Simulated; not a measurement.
neopentasilane (H12Si5), singlet, at a GFN2-xTB geometry. Base run: MP2/def2-SV(P).

Input for the program:
Input:
```yaml
crystal:
  periodic: [false, false, false]
  atoms:
    - {symbol: Si, position_ang: [-0.39987379, -0.88118962, -2.13497317]}
    - {symbol: Si, position_ang: [0.00008728, 0.00003811, -0.00007686]}
    - {symbol: Si, position_ang: [-0.01936908, 2.34160751, -0.10489889]}
    - {symbol: Si, position_ang: [-1.67154749, -0.72989766, 1.47203667]}
    - {symbol: Si, position_ang: [2.09073072, -0.73054627, 0.76788792]}
    - {symbol: H, position_ang: [-1.68998104, -0.45654750, -2.68313463]}
    - {symbol: H, position_ang: [-0.41130091, -2.34577006, -2.14253522]}
    - {symbol: H, position_ang: [0.61550825, -0.47256910, -3.10822246]}
    - {symbol: H, position_ang: [0.23433488, 2.96233684, 1.19721786]}
    - {symbol: H, position_ang: [-1.30379917, 2.87015447, -0.56972258]}
    - {symbol: H, position_ang: [0.99732510, 2.86932833, -1.01760325]}
    - {symbol: H, position_ang: [-3.00679306, -0.28341603, 1.06836245]}
    - {symbol: H, position_ang: [-1.73661000, -2.19012134, 1.56527369]}
    - {symbol: H, position_ang: [-1.46866158, -0.23902180, 2.83697536]}
    - {symbol: H, position_ang: [2.17817573, -2.19028969, 0.84962613]}
    - {symbol: H, position_ang: [3.18787523, -0.30048259, -0.10188489]}
    - {symbol: H, position_ang: [2.40353971, -0.22377048, 2.10598823]}
basis:
  gaussian:
    orbitals: def2-SV_P_.json
magnetization: {spin_polarized: false}
correlation: {method: mp2}
```
The basis file holds def2-SV(P) in the JSON format of the Basis Set Exchange.

Variants of this job, named by their change:

```json
[
 {"change": "base", "ΔE vs base (eV)": "0.00", "SCF-reference <S^2>": "0.000"},
 {"change": "charge = 2; multiplicity = 1", "ΔE vs base (eV)": "24.92", "SCF-reference <S^2>": "0.000"},
 {"change": "reference = unrestricted", "ΔE vs base (eV)": "0.00", "SCF-reference <S^2>": "0.000"},
 {"change": "charge = 0; multiplicity = 3", "ΔE vs base (eV)": "___", "SCF-reference <S^2>": "___"},
 {"change": "charge = 0; multiplicity = 5", "ΔE vs base (eV)": "___", "SCF-reference <S^2>": "___"},
 {"change": "charge = 1; multiplicity = 4", "ΔE vs base (eV)": "16.30", "SCF-reference <S^2>": "3.770"},
 {"change": "charge = -1; multiplicity = 2", "ΔE vs base (eV)": "2.00", "SCF-reference <S^2>": "0.761"},
 {"change": "charge = 1; multiplicity = 2", "ΔE vs base (eV)": "9.91", "SCF-reference <S^2>": "0.764"}
]
```

Question: What belongs in the gaps?

Answer: 
- charge = 0; multiplicity = 3, ΔE vs base (eV): 6.79
- charge = 0; multiplicity = 3, SCF-reference <S^2>: 2.021
- charge = 0; multiplicity = 5, ΔE vs base (eV): 12.80
- charge = 0; multiplicity = 5, SCF-reference <S^2>: 6.062

All states are at the same geometry, so the differences are vertical. Another spin state of an ion may lie lower. Anions depend strongly on diffuse functions, and one that lies above the neutral species isn't bound at this level. A row whose <S^2> is well above S(S+1) is a mixture of spin states.
